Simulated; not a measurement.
The californium ion Cf2+, 96 electrons, occupied as [Rn] 5f10.

Method: scalar-relativistic Kohn-Sham, PBEsol, spin-unpolarised, spherical densities, finite nucleus; Fermi nuclear charge, rms radius 5.84 fm (estimated from 0.836 A^(1/3) + 0.57 fm); computed with a radial shooting solver on a logarithmic mesh with Libxc functionals.

Energy parts (hartree):
| part | energy |
|---|---|
| total | -32904.5693 |
| kinetic | 39769.1282 |
| electron-nucleus | -84244.5398 |
| Hartree | 12092.7763 |
| exchange-correlation | -521.9339 |

Orbitals (lengths in bohr, moments of r in powers of bohr; <r^-3> diverges for s and p1/2; r(max) is where P^2 peaks):
| orbital | occ. | eigenvalue (hartree) | <r^2> | <r^4> | <r^-3> | r(max) |
|---|---|---|---|---|---|---|
| 1s | 2 | -4977.989 | 0.0002181 | 1.390e-07 | - | 0.007215 |
| 2s | 2 | -954.5289 | 0.003229 | 0.00001842 | - | 0.04371 |
| 2p | 6 | -774.6463 | 0.002992 | 0.00001795 | 62430 | 0.03807 |
| 3s | 2 | -246.1867 | 0.02070 | 0.0006477 | - | 0.1243 |
| 3p | 6 | -196.9708 | 0.02279 | 0.0008126 | 15520 | 0.1286 |
| 3d | 10 | -158.2589 | 0.01909 | 0.0006332 | 1622 | 0.1055 |
| 4s | 2 | -65.32677 | 0.09424 | 0.01267 | - | 0.2758 |
| 4p | 6 | -49.28676 | 0.1119 | 0.01819 | 4221 | 0.2979 |
| 4d | 10 | -34.55256 | 0.1212 | 0.02242 | 407.1 | 0.3004 |
| 4f | 14 | -19.45778 | 0.1159 | 0.02336 | 93.37 | 0.2576 |
| 5s | 2 | -15.27129 | 0.3882 | 0.2104 | - | 0.5634 |
| 5p | 6 | -10.15656 | 0.4993 | 0.3548 | 1073 | 0.6295 |
| 5d | 10 | -5.16897 | 0.6793 | 0.6954 | 86.23 | 0.7037 |
| 6s | 2 | -2.59232 | 1.897 | 5.197 | - | 1.187 |
| 6p | 6 | -1.41552 | 3.045 | 13.99 | 159.6 | 1.444 |
| 5f | 10 | -0.67488 | 1.727 | 6.755 | 9.683 | 0.8716 |

The highest occupied level is 5f at -18.364 eV. The electron density at the nucleus is 1.147e+07 e/bohr^3 (large components only). For comparison, the ionisation energy in NIST's Atomic Spectra Database is 22.4 eV (semi-empirical). In exact Kohn-Sham theory the highest level is minus the ionisation energy, but local and semilocal functionals leave it too shallow, through self-interaction and a potential that decays too fast; potentials with the right tail come closer. The density falls to 0.001 e/bohr^3 at r = 3.57 bohr. Summed over all electrons, <r^2> = 53.98 bohr^2, which gives a Langevin (diamagnetic) susceptibility term of -42.8 x 10^-6 cm^3/mol.

Beside tabulated values, note that spin-unpolarised runs miss the spin-polarisation part of the exchange energy of open shells, and scalar-relativistic runs lack spin-orbit coupling.

Cost: the calculation behind this took 0.24 s of wall time on one thread (processor not recorded).
